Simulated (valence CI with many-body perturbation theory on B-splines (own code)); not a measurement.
**Level structure of No³⁹⁺**

Calculated by valence CI with perturbative core correlation (CI+MBPT): three valence electrons over a frozen Dirac-Fock core [Kr] 4d10 4f14, radial functions for each j: 11 s, 11 p, 9 d, 7 f, 5 g, 2 h, 1 i, with the one-electron correlation potential Σ1, the two-electron term Σ2, the three-electron term Σ3, Breit, model QED; selected CI, second order for the rest (own B-spline code, finite nucleus).

No measured spectrum was set against this ion. As an estimate, large intervals hold to a few tenths of a per cent, small ones and those within an open d or f shell to about a per cent. The list stops below the first excitations out of the core.

Levels 1 to 7 of 7, with energies above the lowest level, (5s^2 5p1/2) J=1/2. "Leading %" is the weight of the configuration and term that name the level; weights of strongly mixed levels are sums over their largest components and can fall short. In the jj column 3d3/2^4 stands for four electrons in 3d with j = 3/2. Lifetimes count E1, E2, E3, M1 and M2 decay at the calculated energies, and are blank where another channel may lead or the interval is too uncertain; long ones can be off by a factor of two.

| No. | Configuration | Term | J | E (cm⁻¹) | Leading % | Lifetime | Second component | Leading jj |
| --- | --- | --- | --- | --- | --- | --- | --- | --- |
| 1 | 5s²5p | ²P° | 1/2 | 0 | 100 |  |  | 5s^2 5p1/2 (100 %) |
| 2 | 5s5p² | ⁴P | 1/2 | 721350 | 51 | 22.4 ps | 31 % 5s5p² ²S | 5s 5p1/2^2 (99 %) |
| 3 | 5s²5p | ²P° | 3/2 | 1166800 | 100 | 24.8 ns |  | 5s^2 5p3/2 (100 %) |
| 4 | 5s5p² | ⁴P | 3/2 | 1804700 | 89 | 57.5 ps | 9 % 5s5p² ²D | 5s 5p1/2 5p3/2 (100 %) |
| 5 | 5s5p² | ²D | 5/2 | 1857400 | 62 | 50.8 ps | 37 % 5s5p² ⁴P | 5s 5p1/2 5p3/2 (99 %) |
| 6 | 5s5p² | ²D | 3/2 | 1923200 | 60 | 956 fs | 36 % 5s5p² ²P | 5s 5p1/2 5p3/2 (98 %) |
| 7 | 5s5p² | ²P | 1/2 | 1928900 | 69 | 621 fs | 30 % 5s5p² ⁴P | 5s 5p1/2 5p3/2 (99 %) |

The ionisation energy to 5s² ¹S0 of the next ion comes out as 1567.3 eV (NIST: 1550 ± 80 eV (theoretical)). All 7 levels together are meant to be complete up to 2254200 cm⁻¹.

Run time: the calculation behind this took 74 s of wall time on one thread of Arm Neoverse V2. The host was shared, so the time is rough.
